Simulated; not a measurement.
An input meant for the cluster Ru2H4⁺ (charge 1, doublet).

```yaml
crystal:
  periodic: [false, false, false]
  atoms:
    - {symbol: Ru, position_ang: [0.121485, 0.374991, -0.646274]}
    - {symbol: Ru, position_ang: [-0.138128, -0.368534, 0.557658]}
    - {symbol: H, position_ang: [-0.552525, 0.448202, 0.883134]}
    - {symbol: H, position_ang: [1.012845, 0.493527, -0.282160]}
    - {symbol: H, position_ang: [0.633793, -0.521875, -0.885399]}
    - {symbol: H, position_ang: [-1.006661, -0.501011, 0.327502]}
basis:
  gaussian: {orbitals: def2-mTZVP, final_grid: {core_spheres: 8, valence_spheres: 7, degree: 23}}
total_charge: 1
magnetization: {spin_polarized: true, initial_magnetization: 1}
hamiltonian: {xc: {name: wB97X}}
scf: {omitted_lower_state_checks: [starts]}
```

```sh
$ dft run in.yaml --threads 4 --pin off --events-out ev --progress --plain --max-ram 3916MiB
```

Shortened log:

```
Functional definition: wB97X
  name "wB97X"
  cite "Chai & Head-Gordon, J. Chem. Phys. 128, 084106 (2008) doi:10.1063/1.2834918"
  cite "Becke, J. Chem. Phys. 107, 8554 (1997) doi:10.1063/1.475007"
  parameter omega = 0.3/bohr
  parameter cx = 0.157706
  parameter cx1 = 0.726479
  parameter cx2 = 1.04760
  parameter cx3 = -5.70635
  parameter cx4 = 13.2794
  parameter css1 = -4.33879
  parameter css2 = 18.2308
  parameter css3 = -31.7430
  parameter css4 = 17.2901
  parameter cos1 = 2.37031
  parameter cos2 = -11.3995
  parameter cos3 = 6.58405
  parameter cos4 = -3.78132
  # The coefficients of nought are those of the uniform gas.
  exchange = spin_sum(e_x_unif_sr(omega)*poly(b97_u_x, 1 - cx, cx1, cx2, cx3, cx4)) + cx*exact_x_sr(omega)
      + exact_x_lr(omega)
  correlation = spin_sum(e_c_pw_same_spin*poly(b97_u_same, 1, css1, css2, css3, css4))
      + integral(e_c_pw_opposite_spin*poly(b97_u_opposite, 1, cos1, cos2, cos3, cos4))
these checks for a lower state are left out or cut short: starts
896 factors; integrals over basis functions are off by at most 3.0e-4 eV
259 factors; integrals over basis functions are off by at most 1.6e-5 eV
mean field evaluation 1: about -5133.4563 eV, gradient 6.7e1 eV
mean field evaluation 2: about -5133.5063 eV, gradient 7.2e1 eV
mean field evaluation 4: about -5146.9845 eV, gradient 6.0e0 eV
mean field evaluation 8: about -5147.2111 eV, gradient 2.3e-1 eV
mean field evaluation 16: about -5147.2130 eV, gradient 1.7e-2 eV
mean field evaluation 32: about -5147.2132 eV, gradient 3.4e-4 eV
mean field -5147.21318831 eV, -189.1565957640 hartree, gradient 1.5e-5 eV, S^2 0.751506; 0 other end points of the search recorded, 0 dependent functions left out
reference -5147.21314842 eV, -189.1565942980 hartree; 18, 17 occupied and 60, 61 virtual orbitals, 896 factors
Total energy: -5147.21314842 eV, -189.1565942980 hartree
Checks for a lower state left out: starts
```

In this input the geometry is squeezed to about two thirds of its size. The run converged. The result belongs to that input, not to the species as meant.

In the def2 sets Ru takes a core potential; there is no spin–orbit coupling.

Time and hardware: the calculation behind this (6 atoms in its input) took 2.5 s on 4 threads of Arm Neoverse V2. The host was shared, and the program was a development build.
